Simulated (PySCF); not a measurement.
Cu (SMILES [Cu]), doublet.

PySCF was given this input:
```python
from pyscf import gto, scf, dft

mol = gto.Mole()
mol.atom = '''
    Cu    0.00000000    0.00000000    0.00000000
'''
mol.basis = 'def2-tzvp'
mol.spin = 1
mol.verbose = 4
mol.build()

mf = dft.UKS(mol)
mf.xc = 'm062x'
mf.kernel()
mf.analyze()
```

**Question.** Predict the total energy from M062X/def2-TZVP in PySCF.

**Answer.** -1640.4439 Eh

**Question.** Estimate the HOMO energy that M062X/def2-TZVP returns for this input.

**Answer.** -5.71 eV

These values belong to the state on which the SCF converged, which isn't shown to be the lowest. M06-2X was made for main-group chemistry and isn't recommended for transition metals such as Cu.
